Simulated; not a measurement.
The numbers below are computed, except where a source is named.
Es24+, 75 electrons, occupied as [Xe] 4f14 5d7.

Level of theory: non-relativistic Kohn-Sham, TPSS, spin-polarised, spherical densities, point nucleus; open shells are filled with parallel spins first (spin-orbit coupling, left out, can overturn this in heavy ions); meta-GGA in the generalised Kohn-Sham scheme; relativity is left out, which matters for an element this heavy (a radial shooting solver on a logarithmic mesh with Libxc functionals).

Energy parts (Ry):
total: -60678.8762
kinetic: 60669.5531
electron-nucleus: -140637.8969
Hartree: 20222.3507
exchange-correlation: -932.8831

Orbitals (lengths in bohr, moments of r in powers of bohr; r(90%) holds 90 % of the orbital's charge):
| orbital | occ. | eigenvalue (Ry) | r(90%) | <1/r> | <r> |
|---|---|---|---|---|---|
| 1s up | 1 | -8646.431 | 0.0271 | 98.45 | 0.01526 |
| 1s down | 1 | -8646.432 | 0.0271 | 98.45 | 0.01526 |
| 2s up | 1 | -1558.044 | 0.0975 | 23.42 | 0.06370 |
| 2s down | 1 | -1557.964 | 0.0975 | 23.42 | 0.06370 |
| 2p up | 3 | -1512.173 | 0.0865 | 23.47 | 0.05368 |
| 2p down | 3 | -1512.113 | 0.0865 | 23.47 | 0.05368 |
| 3s up | 1 | -434.3232 | 0.229 | 9.292 | 0.1576 |
| 3s down | 1 | -434.2943 | 0.229 | 9.293 | 0.1576 |
| 3p up | 3 | -411.6296 | 0.222 | 9.258 | 0.1492 |
| 3p down | 3 | -411.5999 | 0.221 | 9.259 | 0.1492 |
| 3d up | 5 | -369.4166 | 0.198 | 9.216 | 0.1289 |
| 3d down | 5 | -369.3608 | 0.198 | 9.216 | 0.1289 |
| 4s up | 1 | -144.7916 | 0.469 | 4.292 | 0.3305 |
| 4s down | 1 | -144.7592 | 0.469 | 4.291 | 0.3305 |
| 4p up | 3 | -134.0143 | 0.471 | 4.220 | 0.3286 |
| 4p down | 3 | -133.9720 | 0.471 | 4.219 | 0.3285 |
| 4d up | 5 | -113.9245 | 0.472 | 4.083 | 0.3216 |
| 4d down | 5 | -113.8597 | 0.472 | 4.083 | 0.3216 |
| 4f up | 7 | -85.99388 | 0.461 | 3.881 | 0.3021 |
| 4f down | 7 | -85.92050 | 0.460 | 3.883 | 0.3019 |
| 5s up | 1 | -62.13494 | 0.889 | 2.145 | 0.6390 |
| 5s down | 1 | -61.78065 | 0.889 | 2.147 | 0.6388 |
| 5p up | 3 | -57.50821 | 0.914 | 2.078 | 0.6533 |
| 5p down | 3 | -57.15396 | 0.914 | 2.079 | 0.6533 |
| 5d up | 5 | -49.14530 | 0.968 | 1.945 | 0.6839 |
| 5d down | 2 | -48.79735 | 0.970 | 1.944 | 0.6844 |

The highest occupied level is 5d down at -663.92 eV. Spin moment in Bohr magnetons: 3. The spin density at the nucleus is -3.570 e/bohr^3 (1s -0.029, 2s -1.723, 3s -1.488, 4s 1.529, 5s -1.858). For comparison, the ionisation energy in NIST's Atomic Spectra Database is 672 eV (theoretical). In exact Kohn-Sham theory the highest level is minus the ionisation energy, but local and semilocal functionals leave it too shallow, through self-interaction and a potential that decays too fast; potentials with the right tail come closer. Virial ratio -V/T = 2.00015. The electron density at the nucleus is 7.022e+05 e/bohr^3.

The calculation behind this took 0.23 s (wall time) on one thread (processor not recorded).
